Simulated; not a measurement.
Ionisation ladder of tungsten, from W XXV to W XXXV. Each ion is in the ground configuration listed by NIST, and IE = E(next ion) - E(this ion). All-electron calculation, scalar-relativistic Kohn-Sham, PBEsol, spin-unpolarised, spherical densities, finite nucleus; Fermi nuclear charge, rms radius 5.3658 fm. Program: a radial shooting solver on a logarithmic mesh with Libxc functionals.

species,configuration,E (hartree),"IE, Delta-SCF (eV)",-e(HOMO) (eV),HOMO,<r> HOMO (bohr),"IE, NIST (eV)",kind,error (eV)
W XXV,[Kr] 4d10 4f4,-15887.8570,730.67,706.85,4f,0.459,734,semi-emp.,-3.4
W XXVI,[Kr] 4d10 4f3,-15861.0056,779.24,754.87,4f,0.452,784,semi-emp.,-5.2
W XXVII,[Kr] 4d10 4f2,-15832.3690,828.93,804.02,4f,0.445,833,semi-emp.,-4.5
W XXVIII,[Kr] 4d10 4f1,-15801.9063,879.73,854.28,4f,0.438,881,semi-emp.,-1.7
W XXIX,[Kr] 4d10,-15769.5770,1135.9,1111.6,4d,0.449,1132,semi-emp.,+3.7
W XXX,[Kr] 4d9,-15727.8334,1186.2,1161.6,4d,0.445,1180,semi-emp.,+6.2
W XXXI,[Kr] 4d8,-15684.2430,1237.0,1212.1,4d,0.441,1230,semi-emp.,+6.6
W XXXII,[Kr] 4d7,-15638.7831,1288.5,1263.3,4d,0.438,1283,semi-emp.,+5.1
W XXXIII,[Kr] 4d6,-15591.4315,1340.6,1315.1,4d,0.434,1335,semi-emp.,+5.5
W XXXIV,[Kr] 4d5,-15542.1661,1393.2,1367.5,4d,0.431,1387,semi-emp.,+6.4
W XXXV,[Kr] 4d4,-15490.9654,1446.5,1420.5,4d,0.427,1460,semi-emp.,-13.4

Reference values: NIST Atomic Spectra Database (exp. = measured, semi-emp. = semi-empirical, theory = theoretical value adopted there). Errors are taken from the NIST values before rounding. The ionisation energy per charge of the ion left behind rises most, in proportion, at W XXIX ([Kr] 4d10), from 31.419 to 39.169 eV. Against the entries that are not theoretical the mean signed error is 0.0 % and the largest -0.9 %. Spin polarisation and multiplet splitting are left out, so open shells lie too high by an amount that depends on their filling. Spin-orbit splitting is averaged out at the scalar-relativistic level.

Beside tabulated values, note that spin-unpolarised runs miss the spin-polarisation part of the exchange energy of open shells.

Timing: 12 timed runs behind this took 0.08 to 3.3 s of wall time each (median 0.09 s), on one thread (processor not recorded).
